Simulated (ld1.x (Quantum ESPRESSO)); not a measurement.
**Pseudopotential generation for zirconium (Zr): RRKJ, BLYP, scalar-relativistic.**

zirconium, norm-conserving RRKJ (Kleinman–Bylander form), made with ld1.x (Quantum ESPRESSO) 7.5 (BLYP, scalar-relativistic). Core [Ar] 3d10 4s2, reference 4p6 4d2 5s2 5p0. Waves: 5s (bound): rc 2.70 bohr; 4p (bound): rc 2.15 bohr; 4d (bound): rc 2.65 bohr. Local part: all-electron potential smoothed inside 2.20 bohr (lloc = -1). Core correction: none.

All-electron outer shells of the reference configuration (BLYP, scalar-relativistic, ld1.x):

```json
{"shell": "3d", "level (eV)": "-174.53", "outermost node (bohr)": "–", "outermost maximum (bohr)": "0.35"}
{"shell": "4s", "level (eV)": "-54.29", "outermost node (bohr)": "0.55", "outermost maximum (bohr)": "1.08"}
{"shell": "4p", "level (eV)": "-32.23", "outermost node (bohr)": "0.56", "outermost maximum (bohr)": "1.17"}
{"shell": "5s", "level (eV)": "-4.30", "outermost node (bohr)": "1.47", "outermost maximum (bohr)": "3.11"}
{"shell": "4d", "level (eV)": "-3.43", "outermost node (bohr)": "0.58", "outermost maximum (bohr)": "1.61"}
{"shell": "5p", "level (eV)": "-1.34", "outermost node (bohr)": "1.70", "outermost maximum (bohr)": "4.20"}
```

Does this generation succeed?

No. ld1.x (Quantum ESPRESSO) 7.5 stopped with "compute_chi: n is too large": the Bessel-function wave could not be built (negative determinant in compute_phi), and the routine for χ then failed on it.

The calculation behind this lasted 0.13 s of wall time on one thread (processor not recorded).
